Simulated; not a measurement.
The numbers below are computed, except where a source is named.
All-electron atom: Es LXVI in [Ar] 3d10 4s2 4p4.

Level of theory: scalar-relativistic Kohn-Sham, LB94 model potential, spin-polarised, spherical densities, finite nucleus; open shells are filled with parallel spins first (spin-orbit coupling, left out, can overturn this in heavy ions); Fermi nuclear charge, rms radius 5.85 fm (estimated from 0.836 A^(1/3) + 0.57 fm) (a radial shooting solver on a logarithmic mesh with Libxc functionals).

Energy parts (hartree):
part                   energy
kinetic            37395.6066
electron-nucleus  -71912.9965
Hartree             4784.0632
(The LB94 potential has no energy functional, so no total or exchange-correlation energy is given.)

Orbitals (lengths in bohr, moments of r in powers of bohr; r(max) is where P^2 peaks; r(90%) holds 90 % of the orbital's charge):
orbital  occ.  eigenvalue (hartree)  r(90%)    r(max)
1s up       1             -5274.654  0.0227  0.007057
1s down     1             -5274.642  0.0227  0.007057
2s up       1             -1137.147  0.0799   0.04289
2s down     1             -1137.068  0.0799   0.04290
2p up       3             -947.5319  0.0795   0.03749
2p down     3             -947.4266  0.0795   0.03750
3s up       1             -398.9953   0.191    0.1213
3s down     1             -398.9391   0.191    0.1213
3p up       3             -346.6336   0.202    0.1255
3p down     3             -346.5950   0.202    0.1256
3d up       5             -307.7760   0.189    0.1025
3d down     5             -307.7406   0.189    0.1025
4s up       1             -194.2413   0.366    0.2560
4s down     1             -194.1238   0.366    0.2557
4p up       3             -174.7859   0.389    0.2714
4p down     1             -174.6129   0.389    0.2711
4d up       0             -159.3946   0.391    0.2654
4d down     0             -159.2595   0.391    0.2649
5s up       0             -115.1807   0.601    0.4499
5s down     0             -114.9982   0.601    0.4499

The highest occupied level is 4p down at -4751.5 eV. Summed over all electrons, <r^2> = 0.8535 bohr^2, which gives a Langevin (diamagnetic) susceptibility term of -0.676 x 10^-6 cm^3/mol. For comparison, the ionisation energy in NIST's Atomic Spectra Database is 4620 eV (theoretical). In exact Kohn-Sham theory the highest level is minus the ionisation energy, but local and semilocal functionals leave it too shallow, through self-interaction and a potential that decays too fast; potentials with the right tail come closer. The density falls to 0.001 e/bohr^3 at r = 0.71 bohr. The spin density at the nucleus is -228.8 e/bohr^3 (1s -146.9, 2s 162.1, 3s 171.1, 4s -415.1).

Time and hardware: the run behind this took 0.23 s of wall time on one thread (processor not recorded).
